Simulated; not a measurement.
# Nudged elastic band run: ClFGeH$_{4}$

The input (input.yaml):

```yaml
crystal:
  periodic: [false, false, false]
  atoms:
    - { symbol: Ge, position_ang: [0.221523, 0.0, -0.162398] }
    - { symbol: F, position_ang: [0.042451, 0.0, 1.620169] }
    - { symbol: H, position_ang: [1.752701, 0.0, -0.380805] }
    - { symbol: H, position_ang: [-0.454086, 1.294806, -0.662463] }
    - { symbol: H, position_ang: [-0.454086, -1.294806, -0.662463] }
    - { symbol: Cl, position_ang: [-2.982638, 0.0, 1.542544] }
    - { symbol: H, position_ang: [-1.715263, 0.0, 1.896415] }
basis:
  gaussian: { orbitals: def2-SVP }
hamiltonian:
  xc: pbe
  dispersion: d4
neb:
  order_check: false
  images: 5
  f_tol: 0.05
  max_iterations: 60
  final_atoms:
    - { symbol: Ge, position_ang: [-0.40689054, -0.0001126, -0.52550263] }
    - { symbol: F, position_ang: [0.05146557, -0.00155895, 2.84232616] }
    - { symbol: H, position_ang: [0.78628024, 0.00020696, 0.44560056] }
    - { symbol: H, position_ang: [-0.5050676, 1.27946226, -1.38619206] }
    - { symbol: H, position_ang: [-0.5040244, -1.27949358, -1.38660199] }
    - { symbol: Cl, position_ang: [-2.20772562, -0.00073323, 0.76045683] }
    - { symbol: H, position_ang: [-0.80343566, 0.00222913, 2.44091214] }
  initial_path:
    images:
      - { positions_ang: [[0.221523, 0.0, -0.162398], [0.042451, 0.0, 1.620169], [1.752701, 0.0, -0.380805], [-0.454086, 1.294806, -0.662463], [-0.454086, -1.294806, -0.662463], [-2.982638, 0.0, 1.542544], [-1.715263, 0.0, 1.896415]] }
      - { positions_ang: [[0.15140739, 0.0, -0.10396857], [0.01520147, 0.0, 1.7608669], [1.66352035, 0.0, -0.409473], [-0.53797847, 1.284804, -0.61540893], [-0.53797847, -1.284804, -0.61540893], [-2.78817247, 0.0, 1.27762435], [-1.5553978, 0.0, 1.89676717]] }
      - { positions_ang: [[0.08129177, 0.0, -0.04553914], [-0.01204807, 0.0, 1.90156481], [1.5743397, 0.0, -0.43814101], [-0.62187094, 1.274802, -0.56835485], [-0.62187094, -1.274802, -0.56835485], [-2.59370693, 0.0, 1.01270471], [-1.39553259, 0.0, 1.89711934]] }
      - { positions_ang: [[0.01117616, 0.0, 0.0128903], [-0.0392976, 0.0, 2.04226271], [1.48515905, 0.0, -0.46680901], [-0.7057634, 1.2648, -0.52130078], [-0.7057634, -1.2648, -0.52130078], [-2.3992414, 0.0, 0.74778506], [-1.23566739, 0.0, 1.8974715]] }
      - { positions_ang: [[-0.12817941, -3.753e-05, -0.16657401], [-0.00904321, -0.00051965, 2.30895053], [1.25219945, 6.899e-05, -0.16267249], [-0.6388648, 1.26968742, -0.80959788], [-0.63851707, -1.26969786, -0.80973452], [-2.33540281, -0.00024441, 0.75200898], [-1.09159015, 0.00074304, 2.07861838]] }
      - { positions_ang: [[-0.26753497, -7.507e-05, -0.34603832], [0.02121118, -0.0010393, 2.57563834], [1.01923984, 0.00013797, 0.14146404], [-0.5719662, 1.27457484, -1.09789497], [-0.57127073, -1.27459572, -1.09816826], [-2.27156421, -0.00048882, 0.7562329], [-0.9475129, 0.00148609, 2.25976526]] }
      - { positions_ang: [[-0.40689054, -0.0001126, -0.52550263], [0.05146557, -0.00155895, 2.84232616], [0.78628024, 0.00020696, 0.44560056], [-0.5050676, 1.27946226, -1.38619206], [-0.5040244, -1.27949358, -1.38660199], [-2.20772562, -0.00073323, 0.76045683], [-0.80343566, 0.00222913, 2.44091214]] }
```

Launched with:

```bash
$ dft run input.yaml --threads 2 --pin off --max-ram 3072MiB --backend cpu --events-out ev --progress --plain --runs-dir out
```

Output, in part (warnings, iteration lines, the closing report on the highest movable image, with atoms numbered from 0):

```
NEB end point (image 0): max|allowed force component| = 7.120e-3 eV/Å (the criterion of neb.relax_end_points is 1.000e-2)
NEB end point (image 6): max|allowed force component| = 1.056e-2 eV/Å (the criterion of neb.relax_end_points is 1.000e-2)
NEB iter   1: max|band force component| = 4.190e0 eV/Å  barrier→ = 1.5605 eV  barrier← = 1.5712 eV  Δτ_max = 0.2000 Å  (176 SCF iters)
NEB iter   2: max|band force component| = 1.653e0 eV/Å  barrier→ = 1.1169 eV  barrier← = 1.1277 eV  Δτ_max = 0.2000 Å  (140 SCF iters)
NEB iter   3: max|band force component| = 8.366e-1 eV/Å  barrier→ = 0.8537 eV  barrier← = 0.8644 eV  Δτ_max = 0.1993 Å  (132 SCF iters)
NEB iter   4: max|band force component| = 9.509e-1 eV/Å  barrier→ = 0.8210 eV  barrier← = 0.8317 eV  Δτ_max = 0.0623 Å  (133 SCF iters)
NEB iter   5: max|band force component| = 3.271e-1 eV/Å  barrier→ = 0.7799 eV  barrier← = 0.7906 eV  CI = image 3  Δτ_max = 0.0805 Å  (126 SCF iters)
NEB iter   6: max|band force component| = 2.732e-1 eV/Å  barrier→ = 0.7821 eV  barrier← = 0.7928 eV  CI = image 3  Δτ_max = 0.0150 Å  (125 SCF iters)
NEB iter   7: max|band force component| = 1.196e-1 eV/Å  barrier→ = 0.7782 eV  barrier← = 0.7889 eV  CI = image 3  Δτ_max = 0.0101 Å  (122 SCF iters)
NEB iter   8: max|band force component| = 4.095e-2 eV/Å  barrier→ = 0.7770 eV  barrier← = 0.7878 eV  CI = image 3  Δτ_max = 0.0000 Å  (244 SCF iters)
Total energy: -71793.20506690 eV, -2638.3516230265 hartree
Atom 0 at    -0.192289     0.000041    -0.150405 Å, force    -0.010219    -0.000007    -0.020295 eV/Å
Atom 1 at    -0.009823    -0.000256     1.958591 Å, force     0.041059    -0.000087     0.003294 eV/Å
Atom 2 at     1.358511     0.000212    -0.005910 Å, force     0.003610     0.000013     0.011283 eV/Å
Atom 3 at    -0.611008     1.324537    -0.824894 Å, force    -0.003031     0.000488     0.004522 eV/Å
Atom 4 at    -0.610886    -1.324672    -0.824520 Å, force    -0.002997    -0.000488     0.004521 eV/Å
Atom 5 at    -2.448865     0.000283     1.048590 Å, force    -0.009505    -0.000008    -0.016054 eV/Å
Atom 6 at    -1.075037    -0.000145     1.989548 Å, force    -0.018917     0.000087     0.012730 eV/Å
Dipole moment:     0.304358    -0.000054    -0.237555 e Å
```

It converged. A vibrational analysis at the climbing image gives 2 clearly imaginary modes (268i, 72i cm⁻¹): a point of higher order. A lower path may pass nearby, or the ends, which weren't checked, may share the extra mode. The orbitals stay closed-shell, which can raise the energy where a bond breaks towards radicals; this wasn't checked here.

Final band (atoms are numbered from 1 in the order of the input):

```tsv
image	path coordinate (Å)	energy (kJ/mol)	Ge1–F2 (Å)	Cl6–H7 (Å)	Ge1–Cl6 (Å)
0	0.00	0.0	1.79	1.32	3.63
1	0.45	8.1	1.81	1.33	3.20
2	0.90	44.7	1.90	1.42	2.83
3	1.35	75.0	2.12	1.67	2.56
4	1.89	50.1	2.53	1.87	2.34
5	2.43	13.6	2.96	2.00	2.24
6	2.96	-1.0	3.40	2.19	2.21
```

Time of the run: 90 s on 2 threads of Intel(R) Xeon(R) Processor @ 2.50GHz (Skylake/Cascade Lake), on a shared host, peak memory 0.14 GiB.
